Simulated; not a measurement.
Results of a calculation; reference values are marked as such.
Rh I, 45 electrons, occupied as [Kr] 4d8 5s1. Code: a radial shooting solver on a logarithmic mesh with Libxc functionals. Model: Dirac Kohn-Sham, PBE, spin-unpolarised, spherical densities, finite nucleus; open shells are shared between the two j in proportion to 2j + 1; Fermi nuclear charge, rms radius 4.4945 fm.

Normalised radial functions P(r) = r R(r) (large component), r in bohr:

| r | 3d5/2 | 4p1/2 | 4d3/2 |
|---|---|---|---|
| 0.002004 | 0.0000 | 0.0038 | 0.0000 |
| 0.002695 | 0.0000 | 0.0058 | 0.0000 |
| 0.003594 | 0.0001 | 0.0090 | 0.0000 |
| 0.004833 | 0.0003 | 0.0142 | 0.0001 |
| 0.006445 | 0.0006 | 0.0223 | 0.0002 |
| 0.008666 | 0.0014 | 0.0356 | 0.0005 |
| 0.01156 | 0.0031 | 0.0558 | 0.0011 |
| 0.01554 | 0.0070 | 0.0873 | 0.0024 |
| 0.02073 | 0.0154 | 0.1319 | 0.0052 |
| 0.02786 | 0.0336 | 0.1941 | 0.0111 |
| 0.03716 | 0.0697 | 0.2677 | 0.0227 |
| 0.04997 | 0.1415 | 0.3427 | 0.0454 |
| 0.06718 | 0.2723 | 0.3847 | 0.0861 |
| 0.0896 | 0.4816 | 0.3447 | 0.1499 |
| 0.1205 | 0.7936 | 0.1708 | 0.2414 |
| 0.1607 | 1.1622 | -0.1276 | 0.3406 |
| 0.216 | 1.5075 | -0.4580 | 0.4093 |
| 0.2881 | 1.6619 | -0.5923 | 0.3788 |
| 0.3874 | 1.5129 | -0.3420 | 0.1894 |
| 0.5167 | 1.0999 | 0.2433 | -0.1403 |
| 0.6946 | 0.5963 | 0.8629 | -0.5238 |
| 0.9265 | 0.2340 | 1.1080 | -0.7866 |
| 1.246 | 0.0574 | 0.8980 | -0.8351 |
| 1.661 | 0.0085 | 0.5023 | -0.6984 |
| 2.234 | 0.0006 | 0.1880 | -0.4816 |
| 3.003 | 0.0000 | 0.0451 | -0.2797 |
| 4.005 | 0.0000 | 0.0066 | -0.1371 |
| 5.385 | 0.0000 | 0.0005 | -0.0520 |
| 7.182 | 0.0000 | 0.0000 | -0.0150 |
| 9.656 | 0.0000 | 0.0000 | -0.0027 |

3d5/2: eigenvalue -298.39 eV, 0 radial nodes, <r> = 0.372 bohr, 90 % of the charge inside 0.590 bohr. 4p1/2: eigenvalue -53.075 eV, 2 radial nodes at r = 0.144, 0.464 bohr, <r> = 1.06 bohr, 90 % of the charge inside 1.57 bohr. 4d3/2: eigenvalue -6.179 eV, 1 radial node at r = 0.462 bohr, <r> = 1.58 bohr, 90 % of the charge inside 2.58 bohr.

The run behind this needed 0.12 s of wall time on one thread (processor not recorded).
